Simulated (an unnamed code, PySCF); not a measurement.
The group X on SiH2Cl-X is varied. Gas-phase values, no solvent. One relaxed conformer stands for each flexible species; it need not be the lowest. Strings in code marks are SMILES.

Quantity: vertical ionisation energy (energy after one electron is removed minus that of the parent at the parent's geometry), in eV.

Level 1: frozen-core MP2/def2-TZVPP // PBE0-D4/def2-TZVP (unnamed code)
Level 2: PBE/6-31G* // PBE0-D4/def2-TZVP (PySCF)
Level 3: minus the HOMO energy of HF/6-31G* // PBE0-D4/def2-TZVP (PySCF)
Level 4: minus the HOMO energy of PBE0-D4/def2-TZVP (PySCF)

| species | level 1 | level 2 | level 3 | level 4 |
|---|---|---|---|---|
| `CS[SiH2]Cl` (C–S–Si–Cl torsion 64°) | 9.62 | 9.31 | 10.13 | 7.32 |
| `Cl[SiH2][GeH3]` | 10.42 | 9.82 | 10.85 | 8.15 |
| `S[SiH2]Cl` (H–S–Si–Cl torsion 70°) | 10.34 | 9.98 | 10.80 | 7.92 |
| `C#C[SiH2]Cl` | 11.46 | 10.14 | 11.18 | 8.55 |
| `[AlH2][SiH2]Cl` | 9.76 | 9.31 | 10.20 | 7.56 |
| `[SiH3][SiH2]Cl` | 10.50 | 9.93 | 11.01 | 8.21 |
| `B[SiH2]Cl` | 10.73 | 10.13 | 11.26 | 8.28 |
| `F[SiH2]Cl` | 12.32 | 11.24 | 12.61 | 9.27 |
| `CN[SiH2]Cl` (C–N–Si–Cl torsion 69°) | 9.85 | 9.17 | 10.68 | 7.33 |
| `Cl[SiH2][SeH]` (Cl–Si–Se–H torsion 72°) | 9.76 | 9.51 | 10.04 | 7.46 |
| `O=C[SiH2]Cl` (O–C–Si–Cl torsion 180°) | 10.36 | 9.35 | 11.05 | 7.42 |
| `N#C[SiH2]Cl` | 12.60 | 11.29 | 12.87 | 9.66 |
